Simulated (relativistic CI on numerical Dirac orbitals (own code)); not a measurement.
Radial Dirac CI calculation of No6+.

Command:

```sh
python run_levels.py task.json out
```

Input:

```
atom No  Z=102  charge=6  electrons=96
nucleus A=259  rms_radius_fm=5.8989
hamiltonian dirac-coulomb  breit=on  qed=on  c_scale=1
orbitals kli  potential=per-configuration
slater_scale 1
correlation none
mixing on
grid step=0.0125 r_max=37.1
scf mixing=0.4 start=green max_iterations=30 tolerance=2e-08 node_fill=0.05
configurations
  [Rn] 5f10
  [Xe] 4f14 5d10 5f12 6s2 6p4
  [Xe] 4f14 5d10 5f12 6p6
end
```

Output:

```
SCF 1: [Rn] 5f10
 iter      energy (Ha)   residual   last orbital (Ha)
    1    -36596.853613   4.71e+00     -7.36291
    2    -36718.046964   1.68e+00     -4.88621
    3    -36731.597392   3.83e-01     -3.92693
    4    -36732.396024   2.42e-01     -4.01540
    5    -36732.524392   7.56e-02     -3.92440
    6    -36732.564247   8.61e-03     -3.92562
    7    -36732.561276   6.10e-03     -3.92148
    8    -36732.562639   1.49e-03     -3.92457
    9    -36732.563076   1.46e-04     -3.92609
   10    -36732.563031   3.25e-06     -3.92605
   11    -36732.563031   1.65e-06     -3.92605
   12    -36732.563031   8.33e-08     -3.92606
   13    -36732.563031   2.42e-08     -3.92606
   14    -36732.563031   2.85e-10     -3.92606
SCF 2: [Xe] 4f14 5d10 5f12 6s2 6p4
 iter      energy (Ha)   residual   last orbital (Ha)
    1    -36586.951131   4.88e+00     -7.36291
    2    -36717.069726   1.67e+00     -4.80213
    3    -36730.259289   3.92e-01     -3.84231
    4    -36731.175976   2.50e-01     -3.93306
    5    -36731.386484   7.58e-02     -3.83138
    6    -36731.398724   1.14e-02     -3.80422
    7    -36731.396184   4.38e-03     -3.79722
    8    -36731.396450   3.63e-03     -3.79817
    9    -36731.397633   2.19e-04     -3.80087
   10    -36731.397560   2.82e-05     -3.80073
   11    -36731.397567   1.53e-06     -3.80075
   12    -36731.397567   1.11e-07     -3.80075
   13    -36731.397567   7.74e-08     -3.80075
   14    -36731.397567   7.98e-10     -3.80075
SCF 3: [Xe] 4f14 5d10 5f12 6p6
 iter      energy (Ha)   residual   last orbital (Ha)
    1    -36584.716964   4.86e+00     -7.36291
    2    -36713.807997   1.67e+00     -4.78963
    3    -36726.949383   3.92e-01     -3.82763
    4    -36727.822144   2.83e-01     -3.92921
    5    -36727.942872   1.54e-01     -3.86855
    6    -36728.066798   7.47e-03     -3.87606
    7    -36728.067031   4.57e-03     -3.87684
    8    -36728.066318   2.37e-03     -3.87863
    9    -36728.066954   1.82e-04     -3.88087
   10    -36728.066895   5.13e-05     -3.88072
   11    -36728.066898   6.47e-06     -3.88082
   12    -36728.066899   4.47e-07     -3.88082
   13    -36728.066899   7.61e-08     -3.88082
   14    -36728.066899   9.31e-09     -3.88082
orbital energies (Ha): 5p3/2 -13.8535  5d3/2 -9.4031  5d5/2 -8.8027  5f5/2 -3.7949  5f7/2 -3.6923  6s -5.7082  6p1/2 -4.7133  6p3/2 -3.9261
configuration averages (Ha): Dirac-Coulomb, Breit, QED
  5f10 6s2 6p6                -36732.563031   55.239089   39.658695
  5f12 6s2 6p4                -36731.397567   55.215713   39.653655
  5f12 6p6                    -36728.066899   55.213481   39.636858
levels: no., configuration, term, J, E (cm-1), weight
   1 5f10 6s2 6p6           5I   8                0.0  0.74
   2 5f10 6s2 6p6           3G   5            16268.9  0.42
   3 5f10 6s2 6p6           5I   7            16464.4  0.88
   4 5f10 6s2 6p6           3D   2            19747.2  0.28
   5 5f10 6s2 6p6           5I   6            20046.7  0.44
   6 5f10 6s2 6p6           5F   4            26480.4  0.33
   7 5f10 6s2 6p6           5I   4            28385.2  0.22
   8 5f10 6s2 6p6           5I   5            29030.6  0.46
   9 5f10 6s2 6p6           3K   8            29335.5  0.37
  10 5f10 6s2 6p6           5G   6            32453.3  0.60
  11 5f10 6s2 6p6           5S   2            33248.8  0.48
  12 5f10 6s2 6p6           3G   4            34066.5  0.29
  13 5f10 6s2 6p6           5F   3            35177.1  0.64
  14 5f10 6s2 6p6           3D   1            36292.4  0.46
lowest total energy -36637.988937 Ha
end: converged
```

Against the reference input this run has: iteration limit 30. The reference run ends at -36637.988937 Ha with Breit and QED terms. The change (iteration limit 30) leaves the energy and the levels as they were.
